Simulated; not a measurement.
Fr4+, configuration [Hg] 6p3 (the NIST ground configuration). Method: Dirac Kohn-Sham, LDA (Slater exchange, VWN5 correlation), spin-unpolarised, spherical densities, finite nucleus; open shells are shared between the two j in proportion to 2j + 1; Fermi nuclear charge, rms radius 5.6951 fm; computed with a radial shooting solver on a logarithmic mesh with Libxc functionals.

Spin-orbit splittings of the eigenvalues, e(l+1/2) - e(l-1/2), with zeta = 2 splitting/(2l+1) and mean radii in bohr:

shell  occ.  splitting (eV)  zeta (eV)  <r> j=l-1/2  <r> j=l+1/2
2p        6            2906       1937      0.05013      0.05968
3p        6           659.2      439.5       0.1507       0.1680
3d       10           137.5      55.00       0.1453       0.1505
4p        6           167.0      111.4       0.3496       0.3853
4d       10           31.10      12.44       0.3851       0.3962
4f       14           7.629      2.180       0.3944       0.4001
5p        6           36.16      24.11       0.7877       0.8704
5d       10           5.065      2.026        1.009        1.041
5f        0          0.3518     0.1005        1.862        1.892
6p        3           6.063      4.042        1.872        2.061
6d        0          0.6936     0.2774        2.671        2.733
7p        0           1.754      1.169        3.803        4.093

Run time: the run behind this took 0.28 s of wall time on one thread (processor not recorded).
